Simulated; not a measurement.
Md30+, configuration [Xe] 4f14 5d3.

All-electron calculation, Dirac Kohn-Sham, relativistic LDA (MacDonald-Vosko exchange, VWN5 correlation), spin-unpolarised, spherical densities, finite nucleus; open shells fill j = l - 1/2 first; Fermi nuclear charge, rms radius 5.89 fm (estimated from 0.836 A^(1/3) + 0.57 fm). Program: a radial shooting solver on a logarithmic mesh with Libxc functionals.

Energy parts (eV):
| part | energy |
|---|---|
| total | -961086.66 |
| kinetic | 1241956.91 |
| electron-nucleus | -2480763.22 |
| Hartree | 289161.78 |
| exchange-correlation | -11442.13 |

Orbitals (lengths in bohr, moments of r in powers of bohr; r(max) is where P^2 peaks):
| orbital | occ. | eigenvalue (eV) | <r> | r(max) | small-component weight |
|---|---|---|---|---|---|
| 1s1/2 | 2 | -145422.2 | 0.01188 | 0.006827 | 1.58e-01 |
| 2s1/2 | 2 | -28901.01 | 0.04892 | 0.04207 | 3.79e-02 |
| 2p1/2 | 2 | -28035.70 | 0.03901 | 0.02911 | 3.82e-02 |
| 2p3/2 | 4 | -21984.97 | 0.05047 | 0.03924 | 3.10e-02 |
| 3s1/2 | 2 | -8148.937 | 0.1278 | 0.1193 | 1.32e-02 |
| 3p1/2 | 2 | -7744.714 | 0.1193 | 0.1096 | 1.32e-02 |
| 3p3/2 | 4 | -6311.568 | 0.1397 | 0.1295 | 1.11e-02 |
| 3d3/2 | 4 | -5678.936 | 0.1196 | 0.09864 | 1.10e-02 |
| 3d5/2 | 6 | -5403.387 | 0.1255 | 0.1038 | 1.05e-02 |
| 4s1/2 | 2 | -2791.311 | 0.2742 | 0.2635 | 5.04e-03 |
| 4p1/2 | 2 | -2601.719 | 0.2706 | 0.2583 | 4.95e-03 |
| 4p3/2 | 4 | -2204.640 | 0.3086 | 0.2953 | 4.12e-03 |
| 4d3/2 | 4 | -1905.823 | 0.3008 | 0.2811 | 3.92e-03 |
| 4d5/2 | 6 | -1834.551 | 0.3114 | 0.2912 | 3.73e-03 |
| 4f5/2 | 6 | -1440.274 | 0.2911 | 0.2408 | 3.41e-03 |
| 4f7/2 | 8 | -1419.884 | 0.2961 | 0.2451 | 3.34e-03 |
| 5s1/2 | 2 | -1237.181 | 0.5324 | 0.5234 | 1.97e-03 |
| 5p1/2 | 2 | -1154.283 | 0.5415 | 0.5303 | 1.89e-03 |
| 5p3/2 | 4 | -1032.036 | 0.6015 | 0.5935 | 1.64e-03 |
| 5d3/2 | 3 | -904.4295 | 0.6235 | 0.6108 | 1.49e-03 |
| 5d5/2 | 0 | -882.9431 | 0.6393 | 0.6278 | 1.44e-03 |

The highest occupied level is 5d3/2 at -904.43 eV. For comparison, the ionisation energy in NIST's Atomic Spectra Database is 920 eV (theoretical). In exact Kohn-Sham theory the highest level is minus the ionisation energy, but local and semilocal functionals leave it too shallow, through self-interaction and a potential that decays too fast; potentials with the right tail come closer. The density falls to 0.001 e/bohr^3 at r = 1.43 bohr. The electron density at the nucleus is 1.302e+07 e/bohr^3. Summed over all electrons, <r^2> = 7.831 bohr^2, which gives a Langevin (diamagnetic) susceptibility term of -6.2 x 10^-6 cm^3/mol.

Beside tabulated values, note that spin-unpolarised runs miss the spin-polarisation part of the exchange energy of open shells.

Cost: the calculation behind this took 0.13 s of wall time on one thread (processor not recorded).
